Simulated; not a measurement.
Cost and result up the ladder for KC4 (5 atoms). The state is a doublet with charge 0. Geometry: r2SCAN-D4/def2-SVP.

```xyz
5

K    -2.898   -1.692   -1.475
C     0.193    0.111    0.102
C     1.249    0.724    0.640
C     2.272    1.333    1.142
C    -0.816   -0.476   -0.410
```

The program on 2 threads of Arm Neoverse V2 on a shared host. Times are rough, and most runs start from the orbitals of an earlier one. ωB97M-V/def2-TZVP serves as the yardstick here, not as an exact answer. Binding counts from free atoms at the same level (K doublet, C triplet; other spins of the atoms weren't run), without zero-point energy or a counterpoise term.

HSE06 is defined as in plane-wave codes, on full-range PBE exchange. Correlated methods freeze 9 core orbitals; core or outer-core shells of K are correlated, in sets that lack core-valence functions. In CCSD on the charge 0 doublet the largest single amplitude is 0.17, so its Hartree–Fock determinant may place the open shell otherwise than the density functionals do. Another isomer (doublet) lies 0.10 eV lower at PBE0-D4/def2-TZVP; other spin states weren't run for this one.

Correlated methods converge slowly with the basis.

```tsv
level	functions	binding energy per atom (eV)	difference from ωB97M-V/def2-TZVP (eV)	remarks
PBE0-D4/def2-TZVP	157	4.68	0.08	–
CCSD(T)/def2-TZVPP	157	4.38	-0.21	large T1 (0.050), spin-contaminated (⟨S²⟩ 1.22)
PBE-D4/def2-TZVP (with forces)	157	4.90	0.31	–
ωB97M-V/def2-TZVP	157	4.60	0.00	–
r2SCAN-D4/def2-TZVP	157	4.66	0.07	–
HSE06-D4/def2-TZVP	157	4.69	0.09	–
```

Task: Estimate how long each takes.

Result: HSE06-D4/def2-TZVP 11 s; r2SCAN-D4/def2-TZVP 19 s; PBE-D4/def2-TZVP (with forces) 22 s; ωB97M-V/def2-TZVP 43 s; PBE0-D4/def2-TZVP 69 s; CCSD(T)/def2-TZVPP 2 min. On shared hardware such times vary by a factor of up to 3.
